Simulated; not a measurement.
Results of a calculation; reference values are marked as such.
Species: Ac4+. Configuration: [Hg] 6p5. Code: a radial shooting solver on a logarithmic mesh with Libxc functionals. Model: Dirac Kohn-Sham, revPBE, spin-unpolarised, spherical densities, point nucleus; open shells fill j = l - 1/2 first.

Normalised radial functions P(r) = r R(r) (large component), r in bohr:

r           5d3/2    6p3/2
0.001023   0.0001   0.0011
0.001182   0.0001   0.0015
0.001365   0.0001   0.0019
0.001589   0.0002   0.0025
0.001835   0.0002   0.0033
0.002136   0.0003   0.0043
0.002467   0.0004   0.0056
0.002849   0.0006   0.0072
0.003317   0.0008   0.0094
0.003831   0.0011   0.0120
0.00446    0.0016   0.0155
0.005151   0.0023   0.0198
0.005948   0.0032   0.0250
0.006925   0.0046   0.0318
0.007997   0.0065   0.0398
0.00931    0.0093   0.0498
0.01075    0.0131   0.0611
0.01242    0.0184   0.0740
0.01446    0.0262   0.0894
0.0167     0.0364   0.1050
0.01944    0.0510   0.1219
0.02245    0.0696   0.1370
0.02592    0.0939   0.1493
0.03018    0.1269   0.1568
0.03485    0.1660   0.1557
0.04057    0.2155   0.1424
0.04686    0.2693   0.1157
0.05412    0.3268   0.0735
0.063      0.3856   0.0132
0.07276    0.4307  -0.0544
0.08403    0.4542  -0.1238
0.09782    0.4410  -0.1850
0.113      0.3795  -0.2157
0.1315     0.2537  -0.2038
0.1519     0.0785  -0.1423
0.1754    -0.1357  -0.0361
0.2042    -0.3695   0.1032
0.2358    -0.5523   0.2262
0.2745    -0.6501   0.3023
0.3171    -0.6122   0.2895
0.3662    -0.4324   0.1826
0.4263    -0.1085  -0.0111
0.4923     0.2736  -0.2214
0.5731     0.6773  -0.3998
0.6619     0.9847  -0.4656
0.7644     1.1631  -0.3959
0.8899     1.1882  -0.1811
1.028      1.0750   0.1104
1.196      0.8623   0.4352
1.382      0.6302   0.6882
1.596      0.4155   0.8375
1.858      0.2373   0.8604
2.146      0.1231   0.7671
2.498      0.0529   0.5917
2.885      0.0202   0.4069
3.331      0.0065   0.2464
3.878      0.0016   0.1243
4.479      0.0003   0.0547
5.214      0.0000   0.0187
6.022      0.0000   0.0054

5d3/2: eigenvalue -117.94 eV, 2 radial nodes at r = 0.160, 0.445 bohr, <r> = 0.942 bohr, 90 % of the charge inside 1.38 bohr. 6p3/2: eigenvalue -50.237 eV, 4 radial nodes at r = 0.0649, 0.183, 0.423, 0.976 bohr, <r> = 1.93 bohr, 90 % of the charge inside 2.74 bohr.

Run time: the run behind this needed 0.19 s (wall time) on one thread (processor not recorded).
